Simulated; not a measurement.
Family: sandwiches with metal-metal bonds or inorganic rings. Gas-phase values, no solvent. Each species was relaxed from one start; no search for lower structures was made at this level. Multiplicities of some members were assumed: Fe(P5)2 was run as a singlet, Y2B8 as a triplet and decamethylcobaltocene as a doublet. In the def2 sets, heavy atoms carry core potentials.

The dipole moment from two functionals at the same geometries (PBE-D3(BJ)/def2-SVP), both: PBE-D3(BJ)/def2-SVPD and B3LYP-D3(BJ)/def2-SVPD. B3LYP has the VWN-RPA correlation part, as in Gaussian.

```
species                PBE-D3(BJ)/def2-SVPD (D)  B3LYP-D3(BJ)/def2-SVPD (D)
---------------------  ------------------------  --------------------------
Fe(P5)2                                    0.00                        0.00
Y2B8 inverse sandwich                      0.00                        0.00
decamethylcobaltocene                      0.00                        0.00
```

Over these rows, drawn at random from the members with no instability flagged (it was tested for open shells, ions and some series alone), PBE minus B3LYP-D3(BJ): mean 0.00 D, from 0.00 D to 0.00 D. All three are symmetric sandwiches whose bond dipoles cancel with either functional, so these zeros say nothing about how closely the two agree for a polar molecule.
